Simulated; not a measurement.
Problem. These are the eigenvalues of the occupied orbitals of an atom or ion with whole-number occupations (hartree). Calculated with a radial shooting solver on a logarithmic mesh with Libxc functionals: scalar-relativistic Kohn-Sham, MS2 meta-GGA, spin-polarised, spherical densities, finite nucleus; meta-GGA in the generalised Kohn-Sham scheme; Fermi nuclear charge, rms radius of each element as measured or else 0.836 A^(1/3) + 0.57 fm.

orbital  eigenvalue
1s up     -3726.421
1s down   -3726.419
2s up     -683.0220
2s down   -683.0214
2p up     -577.4875
2p down   -577.4859
3s up     -169.4669
3s down   -169.4651
3p up     -139.6480
3p down   -139.6460
3d up     -111.5155
3d down   -111.5137
4s up     -41.91981
4s down   -41.91793
4p up     -32.13906
4p down   -32.13727
4d up     -21.51736
4d down   -21.51493
4f up     -10.02177
4f down   -10.01845
5s up      -9.20181
5s down    -9.19936
5p up      -6.33260
5p down    -6.33190
5d up      -3.14940
5d down    -3.14191
6s up      -2.04198
6s down    -1.96893
6p up      -1.39389
6p down    -1.31696

Which element is it, and in what charge state? The configuration may be excited. Open shells, if any, are filled with parallel spins first.

Solution. Z = 87, francium, charge +3: Fr3+ in [Hg] 6p4. The list shows which subshells hold electrons but not how many an open one holds; the 1s level, -3726.4 hartree, gives Z - s = 86.3 by -(Z - s)^2/2, which with screening and relativity narrows Z to a few neighbours, and the depths of the outer levels then fix element, charge and occupations together.

The run behind this took 0.34 s of wall time on one thread of Arm Neoverse N1. The host was shared, so the time is rough.
